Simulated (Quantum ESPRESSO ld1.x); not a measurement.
Results of a calculation; reference values are marked as such.
Species: the fermium ion Fm94+. Configuration: [He] 2s2 2p2 (the NIST ground configuration). Code: ld1.x of Quantum ESPRESSO 7.5. Model: Dirac Kohn-Sham, PBEsol, spin-unpolarised, spherical densities, point nucleus; open shells are shared between the two j in proportion to 2j + 1.

Normalised radial functions P(r) = r R(r) (large component), r in bohr:

| r | 2s1/2 | 2p3/2 |
|---|---|---|
| 0.000664 | 1.2029 | 0.0143 |
| 0.0008786 | 1.4168 | 0.0239 |
| 0.001163 | 1.6534 | 0.0396 |
| 0.001526 | 1.8980 | 0.0646 |
| 0.002019 | 2.1508 | 0.1062 |
| 0.002671 | 2.3796 | 0.1732 |
| 0.003535 | 2.5448 | 0.2796 |
| 0.004677 | 2.5879 | 0.4452 |
| 0.006188 | 2.4320 | 0.6961 |
| 0.008187 | 1.9879 | 1.0629 |
| 0.01075 | 1.2049 | 1.5559 |
| 0.01422 | 0.0094 | 2.2113 |
| 0.01881 | -1.4959 | 2.9765 |
| 0.02489 | -3.0511 | 3.7295 |
| 0.03294 | -4.2243 | 4.2514 |
| 0.04358 | -4.5584 | 4.2770 |
| 0.05766 | -3.8701 | 3.6482 |
| 0.07569 | -2.5399 | 2.5386 |
| 0.1001 | -1.1809 | 1.3179 |
| 0.1325 | -0.3571 | 0.4689 |
| 0.1753 | -0.0617 | 0.1011 |

2s1/2: eigenvalue -38975 eV, 1 radial node at r = 0.0142 bohr, <r> = 0.0480 bohr, 90 % of the charge inside 0.0764 bohr. 2p3/2: eigenvalue -32151 eV, 0 radial nodes, <r> = 0.0489 bohr, 90 % of the charge inside 0.0791 bohr.

Time and hardware: the calculation behind this needed 0.63 s of wall time on one thread (processor not recorded).
